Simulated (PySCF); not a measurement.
F4Te (SMILES F[Te](F)(F)F), singlet, at a GFN2-xTB geometry (all electrons, no relativity). This geometry is nearly a square pyramid with Te at the apex and four equivalent F atoms, not the see-saw shape of the real gas-phase molecule, so the dipole moment and charges belong to this structure only.

PySCF was given this input:
```python
from pyscf import gto, scf, dft

mol = gto.Mole()
mol.atom = '''
    Te   -0.00525174   -0.00164746    0.34667291
    F     1.02454800    1.41419135   -0.47863460
    F     1.41932470   -1.01478931   -0.48419716
    F    -1.00937631   -1.40943202   -0.52286492
    F    -1.40415301    1.01954865   -0.51730235
'''
mol.basis = 'sto-3g'
mol.verbose = 3
mol.build()

mf = dft.UKS(mol)
mf.xc = 'pbe0'
mf.kernel()
```

Task: What does this run give for the nuclear repulsion energy, dipole moment, total energy, Mulliken (on the basis functions themselves) charges in atom order, number of basis functions, HOMO energy?

Result: 
The nuclear repulsion energy comes out as 606.1169 Eh, the dipole moment is 1.58 D and the total energy is -6942.0286 Eh. The Mulliken (on the basis functions themselves) charges in atom order is Te1 0.99, F2 -0.25, F3 -0.25, F4 -0.25, F5 -0.25 and the number of basis functions is 47. The HOMO energy is -4.26 eV.
